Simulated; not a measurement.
Geometry optimisation, DFT PBEsol, scalar-relativistic, plane waves, PAW.

Input file:

```yaml
crystal:
  lattice:
    - [7.67918, 0.0, 0.0]
    - [3.83959, 6.650365, 0.0]
    - [0.0, 0.0, 18.578765]
  atoms:
    - { symbol: H, position: [0.1666667, 0.1666667, 0.0538249] }
    - { symbol: H, position: [0.6666667, 0.1666667, 0.0538249] }
    - { symbol: H, position: [0.1666667, 0.6666667, 0.0538249] }
    - { symbol: H, position: [0.6666667, 0.6666667, 0.0538249] }
    - { symbol: Si, position: [0.1666667, 0.1666667, 0.1345622] }
    - { symbol: Si, position: [0.6666667, 0.1666667, 0.1345622] }
    - { symbol: Si, position: [0.1666667, 0.6666667, 0.1345622] }
    - { symbol: Si, position: [0.6666667, 0.6666667, 0.1345622] }
    - { symbol: Si, position: [-0.1666667, 0.3333333, 0.1767476] }
    - { symbol: Si, position: [0.3333333, 0.3333333, 0.1767476] }
    - { symbol: Si, position: [-0.1666667, 0.8333333, 0.1767476] }
    - { symbol: Si, position: [0.3333333, 0.8333333, 0.1767476] }
    - { symbol: Si, position: [-0.1666667, 0.3333333, 0.3033039] }
    - { symbol: Si, position: [0.3333333, 0.3333333, 0.3033039] }
    - { symbol: Si, position: [-0.1666667, 0.8333333, 0.3033039] }
    - { symbol: Si, position: [0.3333333, 0.8333333, 0.3033039] }
    - { symbol: Si, position: [0.0, 0.0, 0.3454893] }
    - { symbol: Si, position: [0.5, 0.0, 0.3454893] }
    - { symbol: Si, position: [0.0, 0.5, 0.3454893] }
    - { symbol: Si, position: [0.5, 0.5, 0.3454893] }
    - { symbol: Cl, position: [0.5, 0.0, 0.4617511] }
    - { symbol: Cl, position: [0.0, 0.5, 0.4617511] }
    - { symbol: Cl, position: [0.5, 0.5, 0.4617511] }
    - { symbol: Al, position: [0.6547646, 0.6694559, 0.5419502], spin: 1.0 }
    - { symbol: Cl, position: [0.3850761, 0.9388874, 0.5586628] }
    - { symbol: Cl, position: [0.6550256, 0.3997714, 0.5586628] }
    - { symbol: Cl, position: [0.9241921, 0.669709, 0.5586628] }
magnetization:
  spin_polarized: true
basis:
  ecutwfc: 420.0
kpoints:
  mp_grid: { grid: [2, 2, 1] }
hamiltonian:
  xc: pbesol
  pseudopotentials: { kind: paw, paw: { folder: soft_1 } }
scf:
  occupations: { method: gaussian, width: 0.05 }
  lower_state_search: "off"
relax:
  f_tol: 0.03
  max_steps: 60
  adjacent_minimum: "off"
  constraints: [{ sites: [0, 1, 2, 3, 4, 5, 6, 7] }]
```

Run as:

```bash
$ dft run input.yaml --threads 4 --pin off --max-ram 10240MiB --backend cpu --events-out ev --progress --plain --runs-dir out
```

**Question.** Where does it end, and by what steps?

**Answer.** The forces met the threshold. The force dipped under the threshold on the way, but the program's further checks kept it going. Limits of this set-up: thin slab, slab without dipole correction, no dispersion correction for a molecule that may bind weakly, PAW files made for another functional, a typed lattice constant that wasn't relaxed here. After 15 steps the energy has fallen by 7.870 eV; Cl27 moved furthest, 1.51 Å. Parted: Cl21–Cl25 (2.16 → 3.77 Å), Cl22–Cl27 (2.13 → 3.74 Å), Cl23–Cl26 (2.08 → 3.67 Å).

```json
{"step": "0", "energy less start (eV)": "0.0000", "largest force component (eV/Å)": "7.794", "accepted": "yes"}
{"step": "1", "energy less start (eV)": "-4.5573", "largest force component (eV/Å)": "3.272", "accepted": "yes"}
{"step": "2", "energy less start (eV)": "-6.5170", "largest force component (eV/Å)": "1.168", "accepted": "yes"}
{"step": "3", "energy less start (eV)": "-7.2293", "largest force component (eV/Å)": "0.869", "accepted": "yes"}
{"step": "4", "energy less start (eV)": "-7.4944", "largest force component (eV/Å)": "0.714", "accepted": "yes"}
{"step": "5", "energy less start (eV)": "-7.6439", "largest force component (eV/Å)": "0.535", "accepted": "yes"}
{"step": "6", "energy less start (eV)": "-7.7502", "largest force component (eV/Å)": "0.396", "accepted": "yes"}
{"step": "7", "energy less start (eV)": "-7.8172", "largest force component (eV/Å)": "0.281", "accepted": "yes"}
{"step": "8", "energy less start (eV)": "-7.8581", "largest force component (eV/Å)": "0.053", "accepted": "yes"}
{"step": "9", "energy less start (eV)": "-7.8670", "largest force component (eV/Å)": "0.039", "accepted": "yes"}
{"step": "10", "energy less start (eV)": "-7.8618", "largest force component (eV/Å)": "0.122", "accepted": "no"}
{"step": "11", "energy less start (eV)": "-7.8686", "largest force component (eV/Å)": "0.007", "accepted": "yes"}
{"step": "12", "energy less start (eV)": "-7.8692", "largest force component (eV/Å)": "0.014", "accepted": "yes"}
{"step": "13", "energy less start (eV)": "-7.8695", "largest force component (eV/Å)": "0.023", "accepted": "yes"}
{"step": "14", "energy less start (eV)": "-7.8693", "largest force component (eV/Å)": "0.052", "accepted": "no"}
{"step": "15", "energy less start (eV)": "-7.8698", "largest force component (eV/Å)": "0.017", "accepted": "yes"}
```

```xyz
27
Lattice="7.6792 0.0000 0.0000 3.8396 6.6504 0.0000 0.0000 0.0000 18.5788" Properties=species:S:1:pos:R:3
H 1.920 1.108 1.000
H 5.759 1.108 1.000
H 3.840 4.434 1.000
H 7.679 4.434 1.000
Si 1.920 1.108 2.500
Si 5.759 1.108 2.500
Si 3.840 4.434 2.500
Si 7.679 4.434 2.500
Si 0.000 2.219 3.253
Si 3.840 2.217 3.250
Si 1.918 5.541 3.253
Si 5.762 5.541 3.253
Si -0.001 2.212 5.603
Si 3.840 2.217 5.598
Si 1.924 5.542 5.604
Si 5.755 5.548 5.603
Si -0.001 0.000 6.317
Si 3.842 0.000 6.356
Si 1.918 3.323 6.358
Si 5.760 3.329 6.354
Cl 3.843 0.017 8.430
Cl 1.926 3.317 8.431
Cl 5.740 3.316 8.430
Al 7.477 4.442 11.479
Cl 5.771 5.624 11.509
Cl 7.309 2.378 11.616
Cl 9.351 5.329 11.574
```

Whether the end is a true minimum wasn't checked by a vibrational analysis.

Run time: 2.7 min on 4 threads of Arm Neoverse V1 (shared host), peak memory 2 GiB.
